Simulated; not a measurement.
Species: Cf II. Configuration: [Hg] 5f10 6p5 7s1 6d1 (not the ground configuration).

All-electron calculation, scalar-relativistic Kohn-Sham, PBEsol, spin-polarised, spherical densities, finite nucleus; open shells are filled with parallel spins first (spin-orbit coupling, left out, can overturn this in heavy ions); Fermi nuclear charge, rms radius 5.84 fm (estimated from 0.836 A^(1/3) + 0.57 fm). Program: a radial shooting solver on a logarithmic mesh with Libxc functionals.

Energy parts (hartree):
part                       energy
total                 -32904.2670
kinetic                39768.8010
electron-nucleus      -84261.7683
Hartree                12110.8017
exchange-correlation    -522.1014

Orbitals (lengths in bohr, moments of r in powers of bohr; r(90%) holds 90 % of the orbital's charge):
\begin{tabular}{lrrr}
orbital & occ. & eigenvalue (hartree) & r(90%) \\ \hline
1s up & 1 & -4977.816 & 0.0231 \\
1s down & 1 & -4977.814 & 0.0231 \\
2s up & 1 & -954.3481 & 0.0815 \\
2s down & 1 & -954.3457 & 0.0815 \\
2p up & 3 & -774.4660 & 0.0809 \\
2p down & 3 & -774.4633 & 0.0809 \\
3s up & 1 & -246.0105 & 0.198 \\
3s down & 1 & -245.9908 & 0.198 \\
3p up & 3 & -196.7952 & 0.210 \\
3p down & 3 & -196.7743 & 0.210 \\
3d up & 5 & -158.0812 & 0.198 \\
3d down & 5 & -158.0642 & 0.198 \\
4s up & 1 & -65.14853 & 0.413 \\
4s down & 1 & -65.13394 & 0.413 \\
4p up & 3 & -49.10789 & 0.453 \\
4p down & 3 & -49.09483 & 0.453 \\
4d up & 5 & -34.37431 & 0.479 \\
4d down & 5 & -34.35980 & 0.479 \\
4f up & 7 & -19.28222 & 0.485 \\
4f down & 7 & -19.26153 & 0.485 \\
5s up & 1 & -15.11639 & 0.831 \\
5s down & 1 & -15.05448 & 0.830 \\
5p up & 3 & -10.00950 & 0.948 \\
5p down & 3 & -9.93262 & 0.947 \\
5d up & 5 & -5.02895 & 1.12 \\
5d down & 5 & -4.93807 & 1.12 \\
6s up & 1 & -2.44916 & 1.84 \\
6s down & 1 & -2.34080 & 1.85 \\
6p up & 3 & -1.25589 & 2.36 \\
6p down & 2 & -1.15544 & 2.38 \\
5f up & 7 & -0.53292 & 1.88 \\
5f down & 3 & -0.42890 & 1.89 \\
7s up & 1 & -0.39652 & 4.86 \\
7s down & 0 & -0.32669 & 5.02 \\
6d up & 1 & -0.31006 & 4.23 \\
6d down & 0 & -0.23066 & 4.47 \\
7p up & 0 & -0.21481 & 6.73 \\
\end{tabular}

The highest occupied level is 6d up at -8.437 eV. The configuration is held as typed, so some empty levels lie below it. The spin density at the nucleus is 279.7 e/bohr^3 (1s -1.4, 2s -2.0, 3s -14.3, 4s 13.7, 5s -52.1, 6s 11.9, 7s 323.9). The density falls to 0.001 e/bohr^3 at r = 4.54 bohr. Spin moment in Bohr magnetons: 7. The electron density at the nucleus is 1.148e+07 e/bohr^3 (large components only).

The calculation behind this took 0.54 s on one thread (processor not recorded).
